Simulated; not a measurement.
Reactions of `OC1=C([SiH2]Cl)C1`.

Program: an electronic-structure code. Geometries: PBE0-D4/def2-TZVP. ΔE: electronic, gas phase. CCSD(T)/CBS is the MP2 limit (def2-TZVPP, def2-QZVPP) plus CCSD(T) − MP2 in def2-TZVPP, frozen cores. This one scheme is used for every species. Functionals use def2-TZVPP. B3LYP here is the variant with VWN-RPA as its local correlation; programs differ in this. One conformer a species, not always the lowest.

| reaction | CCSD(T)/CBS(def2) (kJ/mol) |
| --- | --- |
| `OC1=C([SiH2]Cl)C1` → `C=C=C(Cl)O[SiH3]` | ? |
| `OC1=C([SiH2]Cl)C1` + `CO[SiH2]N` → `CO[SiH2]N[SiH2]Cl` + `OC1=CC1` | -35 |
| `OC1=C([SiH2]Cl)C1` → `OC1=CC1` + `[SiH]Cl` | 234 |
| `OC1=C([SiH2]Cl)C1` + `C=CCN` → `C=CCN[SiH2]Cl` + `OC1=CC1` | ? |
| `OC1=C([SiH2]Cl)C1` → `O[SiH](Cl)C1=CC1` | -166 |
| `OC1=C([SiH2]Cl)C1` + `BN` → `NB[SiH2]Cl` + `OC1=CC1` | ? |
| `OC1=C([SiH2]Cl)C1` + NH₃ → `NC1=C(O)C1` + `[SiH3]Cl` | 99 |
| `OC1=C([SiH2]Cl)C1` + `[F][AlH2]` → `[F][AlH][SiH2]Cl` + `OC1=CC1` | 39 |
| `OC1=C([SiH2]Cl)C1` + `O[SiH2][SiH3]` → `O[SiH2][SiH2][SiH2]Cl` + `OC1=CC1` | 33 |
| `OC1=C([SiH2]Cl)C1` + CH₄ → `C[SiH2]Cl` + `OC1=CC1` | 38 |

Question: Fill in the missing values. (Estimate.)

Answer: the program gave: `OC1=C([SiH2]Cl)C1` → `C=C=C(Cl)O[SiH3]`: +39.0 kJ/mol; `OC1=C([SiH2]Cl)C1` + `C=CCN` → `C=CCN[SiH2]Cl` + `OC1=CC1`: -36.2 kJ/mol; `OC1=C([SiH2]Cl)C1` + `BN` → `NB[SiH2]Cl` + `OC1=CC1`: +54.1 kJ/mol.

Largest T1 diagnostic: 0.013, for `[SiH]Cl`.

Wall-clock times of runs on species here (3 to 14 atoms): PBE0-D4/def2-TZVPP single point (20 runs), 0.25 to 17 s each on 2 to 4 threads, plus one NVIDIA H100 GPU for 2 of the runs; PBE0-D4/def2-TZVP vibrational analysis (16 runs), 1.7 s to 4.4 min each on 2 to 4 threads. They ran on various AMD EPYC, Arm Neoverse and Intel Xeon processors (where recorded). Some hosts and some GPUs were shared, and the program was a development build.
